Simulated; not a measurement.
Values are calculated unless marked as measured or tabulated.
P5+, configuration [He] 2s2 2p5 3s1 (not the ground configuration).

Level of theory: scalar-relativistic Kohn-Sham, r2SCAN, spin-polarised, spherical densities, finite nucleus; open shells are filled with parallel spins first; meta-GGA in the generalised Kohn-Sham scheme; Fermi nuclear charge, rms radius 3.1889 fm (a radial shooting solver on a logarithmic mesh with Libxc functionals).

Energy parts (Ry):
total: -661.13135
kinetic: 663.56136
electron-nucleus: -1505.88947
Hartree: 221.83850
exchange-correlation: -40.64174

Orbitals (lengths in bohr, moments of r in powers of bohr; <r^-3> diverges for s and p1/2):
1s up: occ. 1; eigenvalue (Ry) -162.5421; <r> 0.1035; <r^4> 0.0005403
1s down: occ. 1; eigenvalue (Ry) -162.3356; <r> 0.1034; <r^4> 0.0005371
2s up: occ. 1; eigenvalue (Ry) -20.38762; <r> 0.5006; <r^4> 0.1576
2s down: occ. 1; eigenvalue (Ry) -20.04175; <r> 0.5037; <r^4> 0.1605
2p up: occ. 3; eigenvalue (Ry) -16.76010; <r^-3> 69.42; <r> 0.4595; <r^4> 0.1440
2p down: occ. 2; eigenvalue (Ry) -16.34323; <r^-3> 68.46; <r> 0.4631; <r^4> 0.1472
3s up: occ. 1; eigenvalue (Ry) -5.84563; <r> 1.463; <r^4> 8.744

The highest occupied level is 3s up at -79.534 eV. The electron density at the nucleus is 2403 e/bohr^3 (large components only). The spin density at the nucleus is 13.73 e/bohr^3 (1s -1.38, 2s 1.77, 3s 13.33). Summed over all electrons, <r^2> = 4.368 bohr^2, which gives a Langevin (diamagnetic) susceptibility term of -3.46 x 10^-6 cm^3/mol. Spin moment in Bohr magnetons: 2. The density falls to 0.001 e/bohr^3 at r = 2.58 bohr.

Cost: the calculation behind this took 0.12 s on one thread (processor not recorded).
